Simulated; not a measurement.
Reaction (redistribution): `BB[SiH3]` + `[SiH3]C[CH2][GaH2]` → `[SiH3][BH][GaH2]` + `BCC[SiH3]`

Isolated molecules relaxed with PBE0-D4/def2-TZVP; ΔE leaves out vibrations. CBS: MP2 limit from def2 TZ/QZ plus the TZ coupled-cluster correction, frozen cores. Functionals use def2-TZVPP. For Ga outer-core shells are correlated without core-valence functions, which leaves a few kJ/mol of doubt a bond. Scalar relativity is left out up to krypton. One conformer a species, not always the lowest.

```tsv
level	ΔE (eV)
ωB97X-V	0.02
ωB97M-V	0.03
SCS-MP2/def2-QZVPP	-0.03
MP2/CBS(def2)	0.01
```

**Question.** What does CCSD(T)/CBS give? (An estimate is asked.)

**Answer.** The calculation gave: 0.00 eV. The listed levels differ from it by 0.02, 0.03, -0.03, 0.01 eV.

Largest T1 diagnostic among the species: 0.015.

In def2-TZVPP, CCSD(T) changes the Hartree–Fock value by +0.16 eV (the triples alone add +0.02 eV) and MP2 changes it by +0.17 eV. The D4 term adds +0.06 eV with B3LYP and +0.03 eV with PBE0; it sums over pairs of atoms, weighted by their polarisabilities, and B3LYP, whose exchange is more repulsive, gets the larger term.

B3LYP here is the variant with VWN-RPA as its local correlation; programs differ in this.

CCSD(T)/CBS has its own doubt, a few kJ/mol and more with outer-core shells, so smaller differences from it don't rank the levels.

Wall-clock times of runs on species here (9 to 13 atoms): PBE0-D4/def2-TZVPP single point (4 runs), 1.3 to 4.8 s each; CCSD(T)/def2-TZVPP single point (4 runs), 16 s to 4.9 min each. They ran on 2 to 4 threads of various AMD EPYC, Arm Neoverse and Intel Xeon processors. The hosts were shared, so the times are rough. The program was a development build.
